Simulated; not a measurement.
A search over several starts for the lowest SCF solution of C₂H₈AlP⁺, that is AlMe2(PH2) with one electron fewer at the given spin, in a small basis.

```yaml
crystal:
  periodic: [false, false, false]
  atoms:
    - {symbol: Al, position_ang: [-0.072394, -0.086581, 0.101718]}
    - {symbol: C, position_ang: [1.880956, 0.019454, 0.200078]}
    - {symbol: H, position_ang: [2.232389, -0.229532, 1.218209]}
    - {symbol: H, position_ang: [2.273902, 1.020529, -0.043658]}
    - {symbol: H, position_ang: [2.371634, -0.705455, -0.472575]}
    - {symbol: C, position_ang: [-1.180601, 1.505503, -0.161909]}
    - {symbol: H, position_ang: [-0.922540, 2.017062, -1.106872]}
    - {symbol: H, position_ang: [-0.987382, 2.241554, 0.640106]}
    - {symbol: H, position_ang: [-2.264610, 1.309279, -0.176032]}
    - {symbol: P, position_ang: [-1.095649, -2.146574, 0.539738]}
    - {symbol: H, position_ang: [-2.062313, -2.027127, -0.506271]}
    - {symbol: H, position_ang: [-0.173400, -2.918093, -0.232542]}
basis:
  gaussian: {orbitals: def2-SVP}
total_charge: 1
magnetization: {spin_polarized: true, initial_magnetization: 1}
hamiltonian: {xc: pbe0, dispersion: d4}
output: {orbitals: {seedname: orbitals}}
```

```sh
$ dft run in.yaml --threads 4 --pin off --events-out ev --progress --plain --max-ram 3916MiB
```

It prints (some lines left out):

```
Functional definition: PBE0
1030 factors; integrals over basis functions are off by at most 1.2e-3 eV
mean field evaluation 1: about -18050.4000 eV, gradient 5.5e1 eV
mean field evaluation 2: about -18024.4090 eV, gradient 7.6e1 eV
mean field evaluation 4: about -18065.7716 eV, gradient 4.2e0 eV
mean field evaluation 8: about -18066.0826 eV, gradient 3.3e-1 eV
mean field evaluation 16: about -18066.0857 eV, gradient 2.7e-3 eV
mean field evaluation 32: about -18065.9087 eV, gradient 1.2e0 eV
mean field -18066.08568020 eV, -663.9164031148 hartree, gradient 1.3e-5 eV, S^2 0.757342; 3 other end points of the search recorded, 0 dependent functions left out
reference -18066.08571161 eV, -663.9164042689 hartree; 24, 23 occupied and 80, 81 virtual orbitals, 1030 factors
Total energy: -18066.25111765 eV, -663.9224828288 hartree
```

It took 3.6 s on 4 threads of Arm Neoverse V1 on a shared host.
